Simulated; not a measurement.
A set of 12 reactions (substitution), with CCSD(T)/CBS values in kJ/mol:

```
                                                                              reaction     ΔE
                  `CC1OB1N` + `[CH3][In]([OH])[Cl]` → `C[O][In]([CH3])[Cl]` + `NB1CO1`   66.7
                               `C=C(C)C(F)Cl` + `CC(=N)O` → `C/N=C(\C)O` + `C=CC(F)Cl`   48.9
`[OH][Ti-]1([F])([F])[O]C=CC=[O+]1` + CH₃NH₂ → `CN/C=C/C=O` + `[OH][Ti]([OH])([F])[F]`   35.9
 `[CH3][AlH][C](=N)O` + `[OH][Sc]([Cl])[Cl]` → `C[O][Sc]([Cl])[Cl]` + `N=[C](O)[AlH2]`   91.8
   `[CH3][Ge]([OH])([F])[F]` + `[OH][AlH][Cl]` → `C[O][AlH][Cl]` + `[OH][GeH]([F])[F]`  116.3
                  `CCC(=O)O` + `[OH][Ga]([OH])[OH]` → `C[O][Ga]([OH])[OH]` + `CC(=O)O`   64.8
            `CN([SiH3])[AsH2]` + `[NH2][InH][OH]` → `C[NH][InH][OH]` + `[SiH3]N[AsH2]`    3.7
                                           `OC[CH2][GaH2]` + `BO` → `BOCCO` + `[GaH3]`  103.0
                                `CCCCCCCCC` + `[AlH2][SH]` → `CCC[S][AlH2]` + `CCCCCC`    6.1
                                                 `[SiH3]SCS` + NH₃ → `NCS[SiH3]` + H₂S   29.7
                                    `O[SiH2]C(F)Cl` + H₂Te → `FC(Cl)[TeH]` + `O[SiH3]`   41.2
                                                 `NCC1BN1` + `CCS` → `CCSCN` + `B1CN1`    6.3
```

Isolated molecules relaxed with PBE0-D4/def2-TZVP; ΔE leaves out vibrations. CCSD(T)/CBS is the MP2 limit (def2-TZVPP, def2-QZVPP) plus CCSD(T) − MP2 in def2-TZVPP, frozen cores. This one scheme is used for every species. Double bonds are as drawn, so ΔE can hold a change between cis and trans. DFT in def2-TZVPP. def2 core potentials past Kr. For As, Ga, Ge, In, Sc, Te, Ti outer-core shells are correlated without core-valence functions, which leaves a few kJ/mol of doubt a bond. Scalar relativity is left out up to krypton. One conformer a species, not always the lowest. Close contacts that the SMILES don't draw, and that count in the energies: Ga···O 2.21 Å in `OC[CH2][GaH2]`.

**Question.** Give the mean, mean absolute and largest difference (level minus CCSD(T)/CBS, kJ/mol) for: r2SCAN-D4, ωB97X-V, r2SCAN, PBE0, HF/def2-TZVPP, MP2/def2-TZVPP, SCS-MP2/def2-TZVPP, CCSD/def2-TZVPP, CCSD(T)/def2-TZVPP, MP2/def2-QZVPP, SCS-MP2/def2-QZVPP, HF/CBS(def2), MP2/CBS(def2), CCSD/CBS(def2). (Estimate.)

**Answer.** The calculation gave: 
```tsv
level	mean	mean absolute	largest
r2SCAN-D4	-2.1	2.9	-5.9
ωB97X-V	-4.1	5.4	-13.5
r2SCAN	-2.5	3.3	-6.8
PBE0	-4.4	5.3	-19.2
HF/def2-TZVPP	-8.5	11.7	-33.3
MP2/def2-TZVPP	0.8	3.9	-16.3
SCS-MP2/def2-TZVPP	-3.0	3.3	-16.7
CCSD/def2-TZVPP	-1.4	4.0	-7.0
CCSD(T)/def2-TZVPP	-0.7	2.4	-4.2
MP2/def2-QZVPP	1.0	5.0	-15.8
SCS-MP2/def2-QZVPP	-2.7	2.8	-16.7
HF/CBS(def2)	-9.2	12.2	-36.2
MP2/CBS(def2)	1.5	6.0	-15.0
CCSD/CBS(def2)	-0.7	1.6	-4.0
```

The largest T1 diagnostic in the set is 0.023, for `[OH][Ti-]1([F])([F])[O]C=CC=[O+]1` (customary mark 0.02).

CCSD(T)/CBS is a level of theory with its own doubt, and the functionals carry their triple-zeta basis error, so these figures describe this set and don't rank the functionals.

Wall-clock times of runs on species here (3 to 29 atoms): PBE0-D4/def2-TZVPP single point (48 runs), 0.25 to 13 s each on 2 to 4 threads, plus one NVIDIA H100 GPU for 3 of the runs; r2SCAN-D4/def2-TZVPP single point (48 runs), 0.45 to 8.5 s each on 2 to 4 threads, plus one NVIDIA H100 GPU for 3 of the runs; MP2/def2-QZVPP single point (38 runs), 3.2 to 44 s each on 2 to 4 threads, plus one NVIDIA H100 GPU for 4 of the runs; CCSD(T)/def2-QZVPP single point (10 runs), 3 s to 8.6 min each on 2 threads, plus one NVIDIA H100 GPU for 2 of the runs; CCSD(T)/def2-TZVPP single point (48 runs), 0.3 s to 15 min each on 2 to 4 threads, plus one NVIDIA H100 GPU for 8 of the runs; PBE0-D4/def2-TZVP vibrational analysis (34 runs), 1.5 s to 3.6 min each on 2 to 4 threads, plus one NVIDIA H100 GPU for 2 of the runs. They ran on various AMD EPYC, Arm Neoverse and Intel Xeon processors (where recorded). Some hosts and some GPUs were shared, so the times are rough. The program was a development build.
